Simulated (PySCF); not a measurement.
# Np⁸⁷⁺ (neptunium, charge +87) across methods

[He] 2s2 2p2, high-spin 3P determinant. Computed with PySCF 2.14 in an even-tempered Gaussian basis (18 s from 77 bohr⁻², ratio 2.2; 13 p from 100 bohr⁻², ratio 2.2; 5 d from 360 bohr⁻², ratio 2.4; 5 f from 550 bohr⁻², ratio 2.4; 4 g from 820 bohr⁻², ratio 2.4), with scalar relativity by spin-free X2C-1e.

```tsv
method	E (hartree)	mean ε 2s α (eV)	mean ε 2s β (eV)	mean ε 2p α (eV)	Σ⟨r²⟩ (bohr²)	⟨S²⟩
PW91	-14495.55	-32294.2	-32203.8	-28767.1	0.01349	2.000
PBE0	-14494.19	-32355.6	-32244.2	-28821.3	0.01349	2.000
UHF	-14491.68488	-32544.7	-32369.4	-28990.6	0.01349	2.000
PBE	-14494.97	-32292.2	-32201.7	-28764.5	0.01350	2.000
LDA	-14480.20	-32268.0	-32175.8	-28750.7	0.01351	2.000
r2SCAN	-14493.91	-32322.3	-32212.4	-28791.5	0.01349	2.000
M06-L	-14493.16	-32319.1	-32213.1	-28789.2	0.01349	2.000
```

Spin-orbit coupling is strong in this species (close to jj coupling), so the high-spin LS determinant is a model state, not a physical level.
